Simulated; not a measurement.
`C[S][Zn][F]` + H₂O → `C[S][Zn][OH]` + H–F  (formal hydrolysis of a Zn–F bond)

Isolated molecules relaxed with PBE0-D4/def2-TZVP; ΔE leaves out vibrations. CCSD(T)/CBS is the MP2 limit (def2-TZVPP, def2-QZVPP) plus CCSD(T) − MP2 in def2-TZVPP, frozen cores. This one scheme is used for every species. Functionals use def2-TZVPP. B3LYP here is the variant with VWN-RPA as its local correlation; programs differ in this. Scalar relativity is left out up to krypton. Each species was taken in one conformer, which may not be the lowest.

```tsv
level	ΔE (kJ/mol)	difference from CCSD(T)/CBS
r2SCAN-D4	35.3	1.4
PBE0-D4	33.9	0.0
B3LYP-D4	36.3	2.4
ωB97X-V	37.2	3.3
CCSD/def2-TZVPP	32.5	-1.4
HF/def2-QZVPP	50.0	16.1
MP2/def2-QZVPP	28.9	-5.0
HF/CBS(def2)	50.4	16.5
MP2/CBS(def2)	29.5	-4.4
CCSD/CBS(def2)	36.4	2.5
CCSD(T)/CBS	33.9	0
```

Largest T1 diagnostic among the species: 0.015.

In def2-TZVPP, CCSD(T) changes the Hartree–Fock value by −17.1 kJ/mol (the triples alone add −2.5 kJ/mol) and MP2 changes it by −21.4 kJ/mol.

CCSD(T)/CBS has its own doubt, a few kJ/mol, so smaller differences from it don't rank the levels.

Wall-clock times of runs on species here (2 to 8 atoms): CCSD(T)/def2-TZVPP single point (2 runs), 0.25 to 0.3 s each on 2 threads; PBE0-D4/def2-TZVP relaxation (4 runs), 0.76 to 35 s each on 2 to 4 threads. They ran on Arm Neoverse V2 or Intel Xeon Platinum 8488C (where recorded). Some hosts were shared with other jobs. The program was a development build.
